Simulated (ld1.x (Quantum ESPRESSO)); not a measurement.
## Logarithmic derivatives: Fr, PAW

```json
{"Element": "Fr", "Generator": "ld1.x (Quantum ESPRESSO) 7.5", "Type": "PAW", "Functional": "PBEsol", "Relativity": "scalar-relativistic", "Frozen core": "[Xe] 4f14 5d10", "Valence charge": "9", "Reference configuration": "6s2 6p6 7s1 7p0", "Partial waves": "6s (bound): rcut 2.25, rcutus 2.75 bohr; 7s (bound): rcut 2.25, rcutus 2.75 bohr; 6p (bound): rcut 3.70, rcutus 4.60 bohr; 7p (bound, empty): rcut 3.70, rcutus 4.60 bohr; 6d channel at 0.35 Ry: rcut 3.75, rcutus 4.15 bohr; 6d channel at 2.2 Ry: rcut 3.75, rcutus 4.15 bohr; 5f channel at 0.5 Ry: rcut 2.40, rcutus 3.20 bohr; 5f channel at 2.9 Ry: rcut 2.40, rcutus 3.20 bohr", "Local potential": "all-electron potential smoothed inside 2.90 bohr (lloc = -2)", "Core correction": "a·sin(br)/r model core, default radius (ld1.x builds one for every PAW set, though the input has nlcc=.false.)", "Augmentation charge": "BESSEL, radius 1.70 bohr"}
```

The phase is arctan(r·u′/u) with u = r·R(r), unwrapped; energies in Ry, scanned from -4 to 5 Ry. A pole is an energy at which the radial function vanishes at the test radius. The pseudo phase is shifted by a multiple of π to meet the all-electron one at the reference energy, and phase errors are pseudo minus all-electron; the curves can meet again beyond the range given. Levels narrower than the energy grid can be missing from the lists of poles. n/a: not evaluated, since a narrow level or a reset projector energy made the automatic matching unsafe.

```tsv
channel	radius (bohr)	reference energy (Ry)	poles, all-electron	poles, pseudo	unbroken range about the reference energy with phases within 0.05 rad	phase error 1 Ry above the reference energy (rad)
s	5.03	-0.16	0.39, 2.85	0.39, 2.73	n/a	n/a
p	5.03	-0.04	-0.88, 1.01, 3.72	-0.88, -0.15, 0.55	-0.1 to 0.0	-0.154
d	5.03	0.35	0.30, 2.14	0.30, 2.14, 4.79	below 3.2	-0.006
f	5.03	0.50	0.63, 1.76, 3.99	0.63, 1.82, 4.14	below 0.8	+0.033
```

The ghost test of this file was not conclusive. Its overlap operator is not positive definite in a basis up to 400 Ry (lowest eigenvalue p -4.81), so the file is unfit for use: the generalised eigenproblem breaks down once the basis is large enough, and its test numbers describe a broken file.

Phases in the p channel:

| E (Ry) | all-electron | pseudo |
| --- | --- | --- |
| -4.00 | 1.469 | 4.612 |
| -3.76 | 1.465 | 4.609 |
| -3.52 | 1.462 | 4.605 |
| -3.28 | 1.457 | 4.601 |
| -3.04 | 1.453 | 4.597 |
| -2.80 | 1.447 | 4.592 |
| -2.56 | 1.441 | 4.586 |
| -2.32 | 1.434 | 4.580 |
| -2.08 | 1.425 | 4.572 |
| -1.84 | 1.414 | 4.563 |
| -1.60 | 1.400 | 4.551 |
| -1.36 | 1.380 | 4.534 |
| -1.12 | 1.341 | 4.501 |
| -0.88 | -1.582 | 1.566 |
| -0.64 | -1.802 | 1.369 |
| -0.40 | -1.884 | 1.312 |
| -0.16 | -2.039 | -1.036 |
| 0.08 | -2.593 | -2.787 |
| 0.32 | -4.068 | -4.487 |
| 0.56 | -4.505 | -4.718 |
| 0.80 | -4.644 | -4.808 |
| 1.04 | -4.720 | -4.872 |
| 1.28 | -4.779 | -4.940 |
| 1.52 | -4.841 | -5.034 |
| 1.76 | -4.937 | -5.195 |
| 2.00 | -5.176 | -5.561 |
| 2.24 | -6.443 | -6.427 |
| 2.48 | -7.471 | -7.163 |
| 2.72 | -7.669 | -7.451 |
| 2.96 | -7.748 | -7.583 |
| 3.20 | -7.794 | -7.656 |
| 3.44 | -7.825 | -7.704 |
| 3.68 | -7.850 | -7.737 |
| 3.92 | -7.873 | -7.761 |
| 4.16 | -7.896 | -7.781 |
| 4.40 | -7.922 | -7.797 |
| 4.64 | -7.956 | -7.810 |
| 4.88 | -8.010 | -7.822 |

The run behind this took 2 s on one thread (processor not recorded).
